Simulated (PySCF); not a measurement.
This PySCF input asks for the NMR shieldings of `O=S1(=O)CCC[C@@H]1F`, C4H7FO2S; the geometry comes from PBE0-D3(BJ)/def2-SVP.

```python
import basis_set_exchange as bse
import numpy as np
from pyscf import gto, dft
from pyscf.prop import nmr

atoms = """
O    -0.902475    1.850210    1.450380
S    -0.570107    1.301456    0.143977
O    -0.830322    2.025002   -1.097968
C    -1.205863   -0.399826   -0.023508
C     0.024189   -1.299284    0.030768
C     1.186063   -0.519473   -0.596269
C     1.213859    0.821782    0.095406
F     1.680348    0.710439    1.365731
H    -1.713826   -0.423045   -0.997588
H    -1.929253   -0.558023    0.785995
H    -0.153753   -2.254708   -0.482468
H     0.274216   -1.525722    1.078174
H     2.153031   -1.030483   -0.479880
H     1.012147   -0.357216   -1.672283
H     1.740842    1.627459   -0.438189
"""
names = dict.fromkeys(["O", "S", "C", "F", "H"], "pcSseg-1")
basis = {el: gto.basis.parse(bse.get_basis(n, elements=[el], fmt="nwchem")) for el, n in names.items()}
mol = gto.M(atom=atoms, basis=basis, charge=0, verbose=0)
mf = dft.RKS(mol, xc="PBE0")
mf.grids.level = 2
mf.grids.alignment = dft.numint.BLKSIZE   # the property module wants whole blocks of grid points
mf.conv_tol = 1e-9
mf.kernel()

calc = nmr.RKS(mf)   # GIAO
C = mf.mo_coeff
Co = C[:, mf.mo_occ > 0]
resp = mf.gen_response(singlet=True, hermi=2)
def vind(x):   # induced exchange potential for any number of trial vectors
    d = np.einsum("pi,xij,qj->xpq", C, 2 * x.reshape(-1, C.shape[1], Co.shape[1]), Co, optimize=True)
    return np.einsum("xpq,pi,qj->xij", resp(d - d.transpose(0, 2, 1)), C, Co, optimize=True).ravel()
mo1, _ = nmr.rhf.solve_mo1(calc, with_cphf=vind)
sigma = calc.kernel(mo1)
for i, s in enumerate(sigma):   # ppm
    print("%2d %-2s %9.2f" % (i, mol.atom_pure_symbol(i), np.trace(s) / 3))
```

Question: Give the expected output.

Answer: 
```
 0 O     106.40
 1 S     145.73
 2 O      93.78
 3 C     126.75
 4 C     162.12
 5 C     152.90
 6 C      81.91
 7 F     369.76
 8 H      28.68
 9 H      28.34
10 H      29.32
11 H      29.05
12 H      29.09
13 H      29.43
14 H      26.64
```

These numbers come from an equivalent density-fitted implementation of the same equations, which agrees with the script to about 0.01 ppm for H and up to a few tenths of a ppm for heavy atoms, so last digits may differ.

Question: Turn these shieldings into chemical shifts. Scale: 17O (σref 334.56) against H2O; CS2 for 33S (σref 495.66); TMS for 13C (σref 184.41) and 1H (σref 31.27); CFCl3 for 19F (σref 177.25) (reference shieldings calculated alike).

Answer: Averaging equivalent atoms: O 2: 240.8; O 0: 228.2; S 1: 350; C 6: 102.5; C 3: 57.7; C 5: 31.5; C 4: 22.3; F 7: -192.5; H 14: 4.63; H 9: 2.93; H 8: 2.59; H 11: 2.21; H 12: 2.18; H 10: 1.94; H 13: 1.84 ppm. Unscaled 19F shifts against computed CFCl3 carry errors that often reach 10 to 50 ppm. Experimental scales use liquid or dissolved standards, which lie at an offset from isolated H2O (liquid H2O: subtract about 36 ppm).

Size and cost of the density-fitted run: 178 basis functions, 24 s wall time on 1 thread of an Arm Neoverse V1, shared host.
